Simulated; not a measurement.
Ac82+, configuration [He] 2s2 2p3.

Calculated with a radial shooting solver on a logarithmic mesh with Libxc functionals: scalar-relativistic Kohn-Sham, PBEsol, spin-polarised, spherical densities, finite nucleus; open shells are filled with parallel spins first (spin-orbit coupling, left out, can overturn this in heavy ions); Fermi nuclear charge, rms radius 5.6697 fm.

Energy parts (hartree):
| part | energy |
|---|---|
| total | -14018.8801 |
| kinetic | 17502.2621 |
| electron-nucleus | -31957.9724 |
| Hartree | 564.2055 |
| exchange-correlation | -127.3752 |

Orbitals (lengths in bohr, moments of r in powers of bohr):
orbital  occ.  eigenvalue (hartree)      <r>      <r^2>
1s up       1             -4291.608  0.01431  0.0002862
1s down     1             -4289.064  0.01430  0.0002858
2s up       1             -1050.346  0.05870   0.004086
2s down     1             -1045.930  0.05880   0.004100
2p up       3             -938.6075  0.05372   0.003516
2p down     0             -933.5782  0.05385   0.003534
3s up       0             -440.3561   0.1396    0.02228
3s down     0             -439.0748   0.1399    0.02237
3p up       0             -407.6216   0.1388    0.02230
3p down     0             -406.2444   0.1391    0.02242

The highest occupied level is 2p up at -25541 eV. Summed over all electrons, <r^2> = 0.01931 bohr^2, which gives a Langevin (diamagnetic) susceptibility term of -0.0153 x 10^-6 cm^3/mol. Spin moment in Bohr magnetons: 3.

The calculation behind this took 0.07 s of wall time on one thread of Arm Neoverse V2. The host was shared, so the time is rough.
